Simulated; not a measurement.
Basis-set extrapolation for C3H7ClSi, SMILES `C[C@H]1[SiH2][C@@H]1Cl` (PBE0-D4/def2-TZVP geometry, frozen core). Multiplicity 1, RHF reference.

```json
{"": "HF", "def2-TZVPP": "-866.123837", "def2-QZVPP": "-866.151070"}
{"": "MP2 correlation", "def2-TZVPP": "-0.826694", "def2-QZVPP": "-0.887288"}
{"": "CCSD(T) correlation", "def2-TZVPP": "-0.921512", "def2-QZVPP": "not run"}
```

Energies in hartree. Use E(X) = E(∞) + A·exp(−7.88·√X) for Hartree–Fock and E(X) = E(∞) + B·X^(−2.97) for correlation, with X = 3 and 4, and add CCSD(T) minus MP2 of the smaller set to the MP2 limit.

Question: What is the CCSD(T) energy at the basis-set limit?

Answer: HF limit: -866.151070 + (-0.027233) × 0.13774 = -866.15482. MP2 limit: -0.887288 + (-0.060594) × 0.74074 = -0.93217. Higher-order term: -0.921512 − (-0.826694) = -0.09482. Total: -867.18181 hartree, 85.6 kcal/mol below CCSD(T)/def2-TZVPP.

Wall times of runs on this molecule (12 atoms): PBE0-D4/def2-TZVPP single point, 4.1 s; PBE0-D4/def2-QZVPP single point, 43 s; MP2/def2-QZVPP single point, 74 s; PBE0-D4/def2-TZVP vibrational analysis, 11 min. They ran on 4 threads (processor not recorded). The program was a development build.
